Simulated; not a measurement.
All-electron atom: Rn6+ in [Hg].

Calculated with a radial shooting solver on a logarithmic mesh with Libxc functionals: Dirac Kohn-Sham, PBE, spin-unpolarised, spherical densities, finite nucleus; Fermi nuclear charge, rms radius 5.6915 fm.

Energy parts (Ry):
| part | energy |
|---|---|
| total | -47208.2437 |
| kinetic | 55923.3879 |
| electron-nucleus | -119847.4353 |
| Hartree | 17559.8316 |
| exchange-correlation | -844.0279 |

Orbitals (lengths in bohr, moments of r in powers of bohr; r(max) is where P^2 peaks; r(90%) holds 90 % of the orbital's charge):
orbital  occ.  eigenvalue (Ry)    r(max)      <r^2>  r(90%)  small-component weight
1s1/2       2        -7234.287  0.009126  0.0003154  0.0277                1.09e-01
2s1/2       2        -1320.461   0.05366   0.004698  0.0985                2.53e-02
2p1/2       2        -1271.371   0.03889   0.003278  0.0857                2.55e-02
2p3/2       4        -1069.211   0.04708   0.004452  0.0982                2.21e-02
3s1/2       2        -327.7429    0.1511    0.03039   0.240                8.60e-03
3p1/2       2        -305.3054    0.1403    0.02747   0.231                8.56e-03
3p3/2       4        -259.5825    0.1568    0.03371   0.255                7.57e-03
3d3/2       4        -222.8959    0.1212    0.02553   0.229                7.46e-03
3d5/2       6        -213.3218    0.1257    0.02721   0.236                7.20e-03
4s1/2       2        -82.09038    0.3380     0.1436   0.511                3.03e-03
4p1/2       2        -72.16837    0.3347     0.1446   0.517                2.93e-03
4p3/2       4        -60.67335    0.3674     0.1741   0.566                2.55e-03
4d3/2       4        -44.55202    0.3569     0.1776   0.583                2.34e-03
4d5/2       6        -42.40955    0.3666     0.1874   0.599                2.25e-03
4f5/2       6        -21.36769    0.3186     0.1934   0.634                1.90e-03
4f7/2       8        -20.84957    0.3230     0.1988   0.643                1.86e-03
5s1/2       2        -19.91370    0.7206     0.6611    1.09                8.85e-04
5p1/2       2        -16.30851    0.7485     0.7367    1.16                7.97e-04
5p3/2       4        -13.89253    0.8219     0.8932    1.28                6.74e-04
5d3/2       4         -8.67768    0.9170      1.224    1.52                4.97e-04
5d5/2       6         -8.34106    0.9430      1.297    1.57                4.71e-04
6s1/2       2         -6.25101     1.572      3.145    2.37                2.20e-04

The highest occupied level is 6s1/2 at -85.049 eV. The density falls to 0.001 e/bohr^3 at r = 2.99 bohr. Summed over all electrons, <r^2> = 31.75 bohr^2, which gives a Langevin (diamagnetic) susceptibility term of -25.1 x 10^-6 cm^3/mol. For comparison, the ionisation energy in NIST's Atomic Spectra Database is 88 eV (theoretical). In exact Kohn-Sham theory the highest level is minus the ionisation energy, but local and semilocal functionals leave it too shallow, through self-interaction and a potential that decays too fast; potentials with the right tail come closer. The electron density at the nucleus is 3.76e+06 e/bohr^3.

The calculation behind this needed 0.16 s (wall time) on one thread (processor not recorded).
